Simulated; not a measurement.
Cost and result for the atomization energy of `[SiH3][C](=S)[GeH3]` (10 atoms, 9 bonds).

```
atom    x (Å)    y (Å)    z (Å)
 Si1   0.7724  -0.7525  -1.3246
  C2   0.4630   0.5258   0.0317
  S3   1.4937   1.7699   0.1337
 Ge4  -1.0437   0.4296   1.3070
  H5   2.1569  -1.2660  -1.1838
  H6  -0.1922  -1.8804  -1.2222
  H7   0.6060  -0.0842  -2.6397
  H8  -0.4614   0.4539   2.7263
  H9  -1.8615  -0.8557   1.0909
 H10  -1.9332   1.6598   1.0807
```

Total charge 0; spin multiplicity 1. Correlated methods include outer-core shells of Ge, which these sets cover unevenly. Scalar relativity is left out up to krypton. The geometry is a stationary point of PBE0-D4/def2-TZVP. Program: an electronic-structure code. All runs use 4 threads of an Arm Neoverse V1 on a shared host. Times are those of one run each, without the atoms' runs, and a repeat can differ threefold. Electronic energies, without spin–orbit coupling; frozen cores. CCSD(T)/CBS adds CCSD(T) − MP2 in def2-TZVPP to the MP2 limit, and its time is that of the two runs behind it. T1 = 0.014; the RHF reference is unstable towards UHF. With those shells the extrapolation isn't a true limit. B3LYP takes the VWN-RPA correlation (the form of Gaussian; ORCA's B3LYP/G).

CCSD(T)/CBS is a level of theory with its own doubt, some kJ/mol a heavy atom from the limit and from the frozen cores, so smaller differences don't rank the functionals.

| level | functions | wall time |
| --- | --- | --- |
| PBE-D4/def2-TZVPP (with forces) | 247 | 3.1 s |
| PBE0-D4/def2-TZVPP | 247 | 4 s |
| B3LYP-D4/def2-TZVPP (with forces) | 247 | 6 s |
| r2SCAN-D4/def2-TZVPP (with forces) | 247 | 7 s |
| B2PLYP/def2-TZVPP | 247 | 8 s |
| ωB97X-V/def2-TZVPP | 247 | 10 s |
| ωB97M-V/def2-TZVPP (with forces) | 247 | 15 s |
| MP2/def2-QZVPP | 466 | 29 s |
| CCSD(T)/def2-TZVPP | 247 | 2.8 min |
| CCSD(T)/CBS(def2) | – | 3.3 min |

Problem. What atomization energy does each give, and how far from CCSD(T)/CBS? (An estimate is asked.)

Solution. The program gave:
```csv
level,atomization (kcal/mol),difference from CCSD(T)/CBS,per bond
PBE-D4/def2-TZVPP (with forces),716.9,-0.6,-0.1
PBE0-D4/def2-TZVPP,708.2,-9.3,-1.0
B3LYP-D4/def2-TZVPP (with forces),711.6,-5.9,-0.7
r2SCAN-D4/def2-TZVPP (with forces),715.6,-1.9,-0.2
B2PLYP/def2-TZVPP,703.2,-14.3,-1.6
ωB97X-V/def2-TZVPP,719.3,1.8,0.2
ωB97M-V/def2-TZVPP (with forces),713.7,-3.8,-0.4
MP2/def2-QZVPP,710.6,-6.9,-0.8
CCSD(T)/def2-TZVPP,699.8,-17.7,-2.0
CCSD(T)/CBS(def2),717.5,0.0,0.0
```

From PBE to PBE0 (25 % exact exchange), in def2-TZVPP and without D4, the atomization energy moves by −7.7 kcal/mol: exact exchange takes away binding that semilocal exchange gives to molecules. The D4 term adds +10.2 kcal/mol with B3LYP and +5.3 kcal/mol with PBE0; it sums over pairs of atoms, weighted by their polarisabilities, and B3LYP, whose exchange is more repulsive, gets the larger term. In def2-TZVPP, CCSD(T) changes the Hartree–Fock value by +187.9 kcal/mol (the triples alone add +12.3 kcal/mol) and MP2 changes it by +188.3 kcal/mol; breaking electron pairs costs correlation energy, which Hartree–Fock lacks.

For some Ge, Se and Sn compounds the MP2-based and the directly extrapolated limit differ by 10 to 25 kJ/mol.
